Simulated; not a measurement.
# Nudged elastic band run: CH₈BNO

Input:

```yaml
crystal:
  periodic: [false, false, false]
  atoms:
    - { symbol: B, position_ang: [0.201041, -0.635229, 0.285715] }
    - { symbol: "N", position_ang: [0.115213, -0.423962, 1.667503] }
    - { symbol: H, position_ang: [-0.74452, -0.528373, 2.191513] }
    - { symbol: H, position_ang: [0.928039, -0.294877, 2.257176] }
    - { symbol: H, position_ang: [1.271217, -0.580398, -0.24035] }
    - { symbol: H, position_ang: [-0.804759, -0.85268, -0.322415] }
    - { symbol: O, position_ang: [-0.224788, 2.59024, 0.648587] }
    - { symbol: C, position_ang: [-1.601994, 2.854951, 0.450149] }
    - { symbol: H, position_ang: [-2.112174, 2.057618, -0.113256] }
    - { symbol: H, position_ang: [-2.14615, 3.012524, 1.396469] }
    - { symbol: H, position_ang: [-1.670884, 3.77787, -0.1339] }
    - { symbol: H, position_ang: [-0.14874, 1.737916, 1.109009] }
basis:
  gaussian: { orbitals: "6-31G*" }
hamiltonian:
  xc: b3lyp
neb:
  order_check: false
  images: 7
  f_tol: 0.05
  max_iterations: 51
  final_atoms:
    - { symbol: B, position_ang: [-0.05838915, 0.49393402, 0.14700424] }
    - { symbol: "N", position_ang: [0.14366446, 0.13080364, 1.84036787] }
    - { symbol: H, position_ang: [-0.70663223, 0.29311675, 2.38082802] }
    - { symbol: H, position_ang: [0.4234966, -0.84092955, 1.97239237] }
    - { symbol: H, position_ang: [1.01871159, 0.15495534, -0.29262009] }
    - { symbol: H, position_ang: [-0.9992674, -0.21957959, -0.15126903] }
    - { symbol: O, position_ang: [-0.26574858, 1.89998093, 0.0680861] }
    - { symbol: C, position_ang: [-1.56837354, 2.40189812, 0.2202917] }
    - { symbol: H, position_ang: [-2.29999185, 1.83946791, -0.37905809] }
    - { symbol: H, position_ang: [-1.91745434, 2.3790599, 1.27064857] }
    - { symbol: H, position_ang: [-1.58346224, 3.45050421, -0.10179394] }
    - { symbol: H, position_ang: [0.87494768, 0.73238832, 2.22132226] }
  initial_path:
    images:
      - { positions_ang: [[0.201041, -0.635229, 0.285715], [0.115213, -0.423962, 1.667503], [-0.74452, -0.528373, 2.191513], [0.928039, -0.294877, 2.257176], [1.271217, -0.580398, -0.24035], [-0.804759, -0.85268, -0.322415], [-0.224788, 2.59024, 0.648587], [-1.601994, 2.854951, 0.450149], [-2.112174, 2.057618, -0.113256], [-2.14615, 3.012524, 1.396469], [-1.670884, 3.77787, -0.1339], [-0.14874, 1.737916, 1.109009]] }
      - { positions_ang: [[0.15202945, -0.47721394, 0.21634046], [0.08367465, -0.31726379, 1.72766239], [-0.78156882, -0.46269194, 2.25153824], [0.91151534, -0.15249335, 2.30403815], [1.21352472, -0.43689683, -0.32479056], [-0.8586887, -0.64043548, -0.39066282], [-0.22141014, 2.34453095, 0.62157492], [-1.55307146, 2.73127277, 0.43601998], [-2.12813472, 1.97798231, -0.11243735], [-2.05361546, 2.92626321, 1.3959023], [-1.55370863, 3.64931402, -0.1549831], [-0.14904522, 1.57323206, 1.22599738]] }
      - { positions_ang: [[0.1030179, -0.31919889, 0.14696593], [0.05213631, -0.21056558, 1.78782178], [-0.81861765, -0.39701087, 2.31156348], [0.89499168, -0.0101097, 2.35090029], [1.15583244, -0.29339565, -0.40923111], [-0.9126184, -0.42819096, -0.45891064], [-0.21803228, 2.09882189, 0.59456284], [-1.50414893, 2.60759454, 0.42189096], [-2.14409544, 1.89834663, -0.1116187], [-1.96108092, 2.84000243, 1.3953356], [-1.43653327, 3.52075804, -0.17606619], [-0.14935044, 1.40854813, 1.34298576]] }
      - { positions_ang: [[0.05400635, -0.16118383, 0.07759139], [0.02059796, -0.10386736, 1.84798117], [-0.85566647, -0.33132981, 2.37158872], [0.87846803, 0.13227395, 2.39776244], [1.09814016, -0.14989448, -0.49367167], [-0.96654811, -0.21594643, -0.52715846], [-0.21465442, 1.85311284, 0.56755075], [-1.45522639, 2.4839163, 0.40776194], [-2.16005616, 1.81871094, -0.11080004], [-1.86854638, 2.75374164, 1.3947689], [-1.3193579, 3.39220206, -0.19714929], [-0.14965566, 1.24386419, 1.45997414]] }
      - { positions_ang: [[0.0049948, -0.00316878, 0.00821685], [-0.01094039, 0.00283085, 1.90814056], [-0.8927153, -0.26564874, 2.43161396], [0.86194437, 0.2746576, 2.44462459], [1.04044788, -0.00639331, -0.57811222], [-1.02047781, -0.00370191, -0.59540628], [-0.21127656, 1.60740379, 0.54053867], [-1.40630385, 2.36023807, 0.39363293], [-2.17601689, 1.73907525, -0.10998139], [-1.77601184, 2.66748086, 1.39420221], [-1.20218254, 3.26364608, -0.21823238], [-0.14996088, 1.07918025, 1.57696251]] }
      - { positions_ang: [[-0.01085119, 0.12110692, 0.0429137], [0.02771083, 0.03482404, 1.89119739], [-0.84619453, -0.12595737, 2.41891748], [0.75233243, -0.00423919, 2.32656653], [1.0350138, 0.03394385, -0.50673919], [-1.01517521, -0.05767133, -0.48437197], [-0.22489457, 1.68054807, 0.42242553], [-1.44682127, 2.37065308, 0.35029762], [-2.20701063, 1.76417342, -0.17725056], [-1.81137247, 2.59537562, 1.3633138], [-1.29750246, 3.31036061, -0.18912277], [0.10626626, 0.99248227, 1.73805245]] }
      - { positions_ang: [[-0.02669718, 0.24538262, 0.07761055], [0.06636204, 0.06681724, 1.87425421], [-0.79967376, 0.01373401, 2.40622099], [0.64272049, -0.28313598, 2.20850848], [1.02957973, 0.07428101, -0.43536616], [-1.0098726, -0.11164075, -0.37333765], [-0.23851257, 1.75369236, 0.30431239], [-1.48733869, 2.38106809, 0.30696231], [-2.23800437, 1.78927158, -0.24451974], [-1.84673309, 2.52327038, 1.33242539], [-1.39282239, 3.35707515, -0.16001316], [0.3624934, 0.90578429, 1.89914239]] }
      - { positions_ang: [[-0.04254316, 0.36965832, 0.11230739], [0.10501325, 0.09881044, 1.85731104], [-0.753153, 0.15342538, 2.39352451], [0.53310855, -0.56203277, 2.09045042], [1.02414566, 0.11461818, -0.36399312], [-1.00457, -0.16561017, -0.26230334], [-0.25213057, 1.82683664, 0.18619924], [-1.52785612, 2.3914831, 0.26362701], [-2.26899811, 1.81436975, -0.31178891], [-1.88209372, 2.45116514, 1.30153698], [-1.48814232, 3.40378968, -0.13090355], [0.61872054, 0.81908631, 2.06023233]] }
      - { positions_ang: [[-0.05838915, 0.49393402, 0.14700424], [0.14366446, 0.13080364, 1.84036787], [-0.70663223, 0.29311675, 2.38082802], [0.4234966, -0.84092955, 1.97239237], [1.01871159, 0.15495534, -0.29262009], [-0.9992674, -0.21957959, -0.15126903], [-0.26574858, 1.89998093, 0.0680861], [-1.56837354, 2.40189812, 0.2202917], [-2.29999185, 1.83946791, -0.37905809], [-1.91745434, 2.3790599, 1.27064857], [-1.58346224, 3.45050421, -0.10179394], [0.87494768, 0.73238832, 2.22132226]] }
```

Launched with:

```bash
$ dft run input.yaml --threads 1 --pin off --max-ram 2048MiB --backend cpu --events-out ev --progress --plain --runs-dir out
```

Output, in part (warnings, iteration lines, the closing report on the highest movable image, with atoms numbered from 0):

```
NEB end point (image 0): max|allowed force component| = 1.305e-2 eV/Å (the criterion of neb.relax_end_points is 1.000e-2)
NEB end point (image 8): max|allowed force component| = 2.333e-2 eV/Å (the criterion of neb.relax_end_points is 1.000e-2)
NEB iter   1: max|band force component| = 2.351e1 eV/Å  barrier→ = 3.8210 eV  barrier← = 4.3613 eV  Δτ_max = 0.2000 Å  (215 SCF iters)
NEB iter   2: max|band force component| = 2.340e0 eV/Å  barrier→ = 1.1484 eV  barrier← = 1.6886 eV  Δτ_max = 0.2000 Å  (193 SCF iters)
NEB iter   3: max|band force component| = 5.448e0 eV/Å  barrier→ = 0.8659 eV  barrier← = 1.4062 eV  Δτ_max = 0.1004 Å  (188 SCF iters)
NEB iter   4: max|band force component| = 9.275e-1 eV/Å  barrier→ = 0.5520 eV  barrier← = 1.0923 eV  Δτ_max = 0.1192 Å  (183 SCF iters)
NEB iter   5: max|band force component| = 5.959e-1 eV/Å  barrier→ = 0.4458 eV  barrier← = 0.9860 eV  Δτ_max = 0.1987 Å  (177 SCF iters)
NEB iter   6: max|band force component| = 8.767e-1 eV/Å  barrier→ = 0.5462 eV  barrier← = 1.0865 eV  Δτ_max = 0.0928 Å  (174 SCF iters)
NEB iter   7: max|band force component| = 1.062e0 eV/Å  barrier→ = 0.4878 eV  barrier← = 1.0281 eV  CI = image 4  Δτ_max = 0.1002 Å  (178 SCF iters)
NEB iter   8: max|band force component| = 7.934e-1 eV/Å  barrier→ = 0.4906 eV  barrier← = 1.0309 eV  CI = image 4  Δτ_max = 0.1984 Å  (175 SCF iters)
NEB iter   9: max|band force component| = 5.249e-1 eV/Å  barrier→ = 0.4984 eV  barrier← = 1.0387 eV  CI = image 4  Δτ_max = 0.1606 Å  (174 SCF iters)
NEB iter  10: max|band force component| = 2.392e-1 eV/Å  barrier→ = 0.4951 eV  barrier← = 1.0354 eV  CI = image 4  Δτ_max = 0.0455 Å  (176 SCF iters)
NEB iter  11: max|band force component| = 1.735e-1 eV/Å  barrier→ = 0.4908 eV  barrier← = 1.0311 eV  CI = image 4  Δτ_max = 0.1020 Å  (174 SCF iters)
NEB iter  12: max|band force component| = 1.446e-1 eV/Å  barrier→ = 0.4893 eV  barrier← = 1.0296 eV  CI = image 4  Δτ_max = 0.1209 Å  (172 SCF iters)
NEB iter  13: max|band force component| = 1.285e-1 eV/Å  barrier→ = 0.4887 eV  barrier← = 1.0290 eV  CI = image 4  Δτ_max = 0.0936 Å  (170 SCF iters)
NEB iter  14: max|band force component| = 9.731e-2 eV/Å  barrier→ = 0.4885 eV  barrier← = 1.0287 eV  CI = image 4  Δτ_max = 0.0779 Å  (169 SCF iters)
NEB iter  15: max|band force component| = 4.845e-2 eV/Å  barrier→ = 0.4883 eV  barrier← = 1.0286 eV  CI = image 4  Δτ_max = 0.0000 Å  (336 SCF iters)
Total energy: -5380.80262740 eV, -197.7408493181 hartree
Atom 0 at     0.027980     0.327023     0.282332 Å, force     0.001943    -0.012102     0.000506 eV/Å
Atom 1 at     0.008622    -0.132609     1.789442 Å, force    -0.000222     0.002178    -0.013109 eV/Å
Atom 2 at    -0.705436    -0.803361     2.057492 Å, force    -0.001234     0.004267     0.003024 eV/Å
Atom 3 at     0.897970    -0.403517     2.199571 Å, force    -0.002075     0.003021     0.002208 eV/Å
Atom 4 at     1.111219     0.281928    -0.235144 Å, force    -0.003717     0.001791     0.003928 eV/Å
Atom 5 at    -0.910523    -0.094252    -0.347082 Å, force     0.000825     0.002687     0.000969 eV/Å
Atom 6 at    -0.274966     1.844898     0.755359 Å, force     0.006215     0.030511    -0.009061 eV/Å
Atom 7 at    -1.470982     2.491838     0.325805 Å, force     0.007932    -0.006815     0.002413 eV/Å
Atom 8 at    -2.346582     1.838870     0.436306 Å, force    -0.004787     0.003071     0.000499 eV/Å
Atom 9 at    -1.609761     3.402349     0.917303 Å, force    -0.001217    -0.003681    -0.003487 eV/Å
Atom 10 at    -1.365302     2.762082    -0.728842 Å, force    -0.003103    -0.003416     0.003738 eV/Å
Atom 11 at    -0.300739     1.200351     1.743658 Å, force    -0.000560    -0.021512     0.008372 eV/Å
Dipole moment:    -0.286331    -0.000635     0.450174 e Å
```

The forces met the threshold. A vibrational analysis at the climbing image gives one clearly imaginary mode, 1245i cm⁻¹: a first-order saddle point. The orbitals stay closed-shell, which can raise the energy where a bond breaks towards radicals; this wasn't checked here.

Final band (atoms are numbered from 1 in the order of the input):

| image | path coordinate (Å) | energy (eV) | O7–H12 (Å) | B1–O7 (Å) | N2–H12 (Å) |
| --- | --- | --- | --- | --- | --- |
| 0 | 0.00 | 0.00 | 0.97 | 3.27 | 2.25 |
| 1 | 0.77 | 0.01 | 0.97 | 3.03 | 2.33 |
| 2 | 1.54 | 0.03 | 0.97 | 2.74 | 2.38 |
| 3 | 2.31 | 0.15 | 0.98 | 2.19 | 2.10 |
| 4 | 3.08 | 0.49 | 1.18 | 1.62 | 1.37 |
| 5 | 4.17 | -0.47 | 2.39 | 1.43 | 1.02 |
| 6 | 5.26 | -0.51 | 2.50 | 1.43 | 1.02 |
| 7 | 6.35 | -0.52 | 2.68 | 1.42 | 1.02 |
| 8 | 7.44 | -0.54 | 2.70 | 1.42 | 1.02 |

Time of the run: 5.5 min on 1 thread of AMD EPYC 7R43 64-Core Processor (Zen 3), with other jobs on the host, peak memory 0.16 GiB.
